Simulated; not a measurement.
C2H3S, doublet, at a GFN2-xTB geometry, with bond 5-3 at 1.8 times its length; CASSCF(3,3)/6-31G.

The input:
Input:
```yaml
crystal:
  periodic: [false, false, false]
  atoms:
    - {symbol: C, position_ang: [0.05294100, -0.72357840, -0.77568242]}
    - {symbol: S, position_ang: [-0.04899591, -0.07457410, 0.80861060]}
    - {symbol: C, position_ang: [-0.03531601, 0.72953333, -0.83481913]}
    - {symbol: H, position_ang: [0.83595114, -1.37166937, -1.11628781]}
    - {symbol: H, position_ang: [1.51723043, 1.84930946, -1.24021842]}
    - {symbol: H, position_ang: [-0.98497645, 1.17749431, -1.09843144]}
basis:
  gaussian:
    orbitals: 6-31G
hamiltonian:
  xc: hf
correlation: {active_space: {window: {electrons: 3, orbitals: 3}}}
magnetization: {spin_polarized: false, initial_magnetization: 1}
```

Output, abridged:

```
Functional definition: HF
490 factors; integrals over basis functions are off by at most 2.2e-4 eV
mean field evaluation 1: about -12915.1265 eV, gradient 1.3e1 eV
mean field evaluation 2: about -12915.1308 eV, gradient 1.3e1 eV
mean field evaluation 4: about -12916.3182 eV, gradient 3.6e0 eV
mean field evaluation 8: about -12916.4360 eV, gradient 7.5e-2 eV
mean field evaluation 16: about -12914.7583 eV, gradient 4.3e0 eV
mean field -12916.43566114 eV, -474.6702554724 hartree, gradient 1.8e-6 eV, S^2 0.750000; 2 other end points of the search recorded, 0 dependent functions left out
reference -12916.43566114 eV, -474.6702554724 hartree; 16, 15 occupied and 21, 22 virtual orbitals, 490 factors
state -12917.89645351 eV, -474.7239386018 hartree
Total energy: -12917.89645351 eV, -474.7239386018 hartree
```
